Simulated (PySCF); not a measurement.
First hyperpolarisability: SMILES FC1=C[C@@H]2C=C[C@H]1C2, C7H7F

Geometry:
| atom | x (Å) | y (Å) | z (Å) |
| --- | --- | --- | --- |
| F1 | 2.528 | 0.134 | -0.859 |
| C2 | 1.271 | -0.104 | -0.521 |
| C3 | 0.447 | -1.054 | -0.964 |
| C4 | -0.897 | -0.746 | -0.289 |
| C5 | -1.403 | 0.601 | -0.833 |
| C6 | -0.554 | 1.541 | -0.407 |
| C7 | 0.520 | 0.822 | 0.427 |
| C8 | -0.379 | -0.252 | 1.085 |
| H9 | 0.636 | -1.823 | -1.710 |
| H10 | -1.623 | -1.568 | -0.289 |
| H11 | -2.267 | 0.727 | -1.487 |
| H12 | -0.556 | 2.608 | -0.630 |
| H13 | 1.153 | 1.448 | 1.068 |
| H14 | 0.187 | -1.020 | 1.633 |
| H15 | -1.166 | 0.180 | 1.720 |

Theory: PySCF 2.14.0, quadratic response CAM-B3LYP/aug-cc-pVDZ first hyperpolarisability, Taylor convention, gas phase. Geometry: PBE0-D3(BJ)/def2-SVP.

Problem. What is the first hyperpolarisability, and how does it disperse?

Solution. In au, Taylor convention; the vector part is βᵢ = ⅓ Σⱼ (βᵢⱼⱼ + βⱼᵢⱼ + βⱼⱼᵢ); β∥ is 3/5 of the vector part along the dipole, the dipole points from − to +:
| process | λ (nm) | β vector norm | β∥ | β HRS | depolarisation ratio |
| --- | --- | --- | --- | --- | --- |
| static β(0;0,0) | ∞ | 176.8 | -102.4 | 69.9 | 5.94 |
| second harmonic β(−2ω;ω,ω) | 1907 | 183.1 | -106.0 | 72.7 | 5.84 |
| Pockels β(−ω;ω,0) | 1907 | 178.9 | -103.6 | – | – |
| second harmonic β(−2ω;ω,ω) | 1064 | 198.8 | -114.9 | 79.5 | 5.61 |
| Pockels β(−ω;ω,0) | 1064 | 183.6 | -106.2 | – | – |

Problem. Which lowest excitations, dipole and polarisabilities go with it?

Solution. S1 5.14 eV (f = 0.000); S2 5.85 eV (f = 0.013); S3 6.06 eV (f = 0.025); dipole 1.55 D; isotropic α 73.5 au static, 73.7 au at 1907 nm, 74.1 au at 1064 nm, 74.3 au at 953.5 nm, 76.0 au at 532 nm.

The PySCF run behind this (15 atoms in its input) took 40 s on one thread of Arm Neoverse V2, with a peak memory of 1 GiB. The host was shared, so the time is rough.
